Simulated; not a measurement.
Results of a calculation; reference values are marked as such.
The thallium ion Tl2+, 79 electrons, occupied as [Xe] 4f14 5d10 6p1 (not the ground configuration). Code: a radial shooting solver on a logarithmic mesh with Libxc functionals. Model: scalar-relativistic Kohn-Sham, PBE, spin-polarised, spherical densities, finite nucleus; open shells are filled with parallel spins first (spin-orbit coupling, left out, can overturn this in heavy ions); Fermi nuclear charge, rms radius 5.4759 fm.

Normalised radial functions P(r) = r R(r), r in bohr:

r           5p up
0.002857   0.0152
0.004507   0.0316
0.007111   0.0636
0.01122    0.1213
0.0177     0.2089
0.02815    0.2984
0.04442    0.2785
0.07008    0.0046
0.1106    -0.3912
0.1745    -0.2414
0.2775     0.5294
0.4378     0.3133
0.6907    -0.8949
1.09      -1.0636
1.719     -0.3792
2.713     -0.0428
4.314     -0.0009
6.807     0.0000

5p up: eigenvalue -95.793 eV, 3 radial nodes at r = 0.0704, 0.203, 0.495 bohr, <r> = 1.01 bohr, 90 % of the charge inside 1.46 bohr.

Run time: the run behind this took 0.39 s of wall time on one thread (processor not recorded).
